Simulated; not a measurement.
The same path of ClH + H4Sn (7 atoms, charge 0, multiplicity 1) was run twice with different band settings. Lost on the way: Sn1–H2, H6–Cl7. Made: Sn1–Cl7, H2–H6.

Theory: RKS PBE-D4/def2-mTZVP.

Relaxed end points:

```xyz
7
Properties=species:S:1:pos:R:3
Sn -0.772 0.836 -0.193
H 0.155 -0.631 -0.147
H -0.778 1.406 -1.815
H -2.367 0.470 0.331
H -0.030 1.977 0.854
H 1.401 -1.629 0.307
Cl 2.391 -2.429 0.663
```

```xyz
7
Properties=species:S:1:pos:R:3
Sn -0.179 1.024 0.310
H -0.237 -2.378 -1.191
H 0.047 1.054 -1.393
H -1.538 0.092 0.793
H -0.159 2.592 1.014
H 0.346 -2.289 -0.726
Cl 1.720 -0.096 1.193
```

Common settings: movable images 7; climbing image yes; spring 5.0 eV/Å²; optimiser quadratic models (default); start path through a guess of the saddle point; force threshold 0.05 eV/Å; end points relaxed.

| run | iteration limit |
| --- | --- |
| 1 | 60 |
| 2 | 10 |

(1) What does each run give, and how far can it be trusted?

Answers

(1) Run 1: converged after 10 iterations, highest image 1.099 eV above the first end. A vibrational analysis at the climbing image gives 2 clearly imaginary modes (960i, 130i cm⁻¹): a point of higher order, so a lower path passes nearby.
Run 2: converged after 10 iterations, highest image 1.099 eV above the first end. Another band between the same ends (7 images) ends at a top of the same energy, where a vibrational analysis finds 2 clearly imaginary modes.
The orbitals stay closed-shell, which can raise the energy where a bond breaks towards radicals; this wasn't checked here.

Wall time of the runs: PBE-D4/def2-mTZVP relaxation (2 runs, 7 atoms), 4.5 to 11 s each; PBE-D4/def2-mTZVP vibrational analysis, 19 s; PBE-D4/def2-mTZVP path search (2 runs, 7 atoms), 48 s each. They ran on 2 threads of Intel Xeon Platinum 8488C (Sapphire Rapids). Each time covers all that its run computed. The hosts were shared, so the times are rough. The program was a development build.
